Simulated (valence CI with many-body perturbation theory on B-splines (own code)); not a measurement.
**Sensitivity of CI+MBPT for Mt⁴⁴⁺**

Calculated by configuration interaction combined with many-body perturbation theory (CI+MBPT): five valence electrons over a frozen Dirac-Fock core [Kr] 4d10 4f14, radial functions for each j: 6 s, 6 p, 5 d, 3 f, 1 g, with the one-electron correlation potential Σ1 (screened to all orders), the two-electron term Σ2, the three-electron term Σ3, Breit, model QED; selected single and double excitations, second order for the rest, scaled by the run's own slope (own B-spline code, finite nucleus).

The last digits are not significant, and no measured levels were compared; by estimate large intervals hold to a few tenths of a per cent, small ones and those within an open d or f shell to about a per cent. The list stops below the first excitations out of the core. The start configuration was taken from a lighter ion of the sequence.

The reference run has the lowest level (5s^2 5p1/2^2 5p3/2) J=3/2 and an ionisation energy of 1776.42 eV. Its largest variational space holds 9999 state functions.

Levels are named by their leading jj configuration (3d3/2^4 stands for four electrons in 3d with j = 3/2), which in mixed levels can hold well under half, so a name can repeat and another be missing.

Changed runs:
A. box radius (bohr) 3.3184 → 2.38
B. size limit of the variational space 10000 → 6000
C. Breit term on → off; QED terms on → off
D. start configuration 5s2 5p3 → 5s5 (bad on purpose)

Excitation energies of the reference run in cm⁻¹, and shifts in cm⁻¹:

```json
{"Level": "(5s^2 5p1/2^2 5d3/2) J=3/2", "Reference": "1288300", "A": "+2.3", "B": "-0.3", "C": "+5539"}
{"Level": "(5s^2 5p1/2^2 5d5/2) J=5/2", "Reference": "1641430", "A": "+2.9", "B": "-0.8", "C": "+9197"}
{"Level": "(5s^2 5p1/2 5p3/2^2) J=3/2", "Reference": "1749700", "A": "+1.2", "B": "-0.2", "C": "+19162"}
{"Level": "(5s^2 5p1/2 5p3/2^2) J=5/2", "Reference": "1783880", "A": "+1.2", "B": "-0.8", "C": "+19325"}
{"Level": "(5s^2 5p1/2 5p3/2^2) J=1/2", "Reference": "1831180", "A": "+0.9", "B": "+0.5", "C": "+19036"}
{"Level": "(5s 5p1/2^2 5p3/2^2) J=5/2", "Reference": "2603580", "A": "+2.4", "B": "-2.1", "C": "+20867"}
{"Level": "(5s 5p1/2^2 5p3/2^2) J=1/2", "Reference": "2705310", "A": "+2.1", "B": "+1.1", "C": "+20650"}
{"Level": "(5s 5p1/2^2 5p3/2^2) J=3/2", "Reference": "2712400", "A": "+2.3", "B": "-2.4", "C": "+20854"}
{"Level": "Ionisation energy (eV)", "Reference": "1776.42", "A": "+0.0012", "B": "+3e-05", "C": "+1.89"}
```

Run D: It gave no result: a shell was given more electrons than it holds. The program said: "a valence shell holds more than 4l+2 electrons".

Cost: 4 of the runs behind this took 58 to 65 s of wall time each, on one thread of Arm Neoverse V2. The hosts were shared with other jobs, which can slow a run.
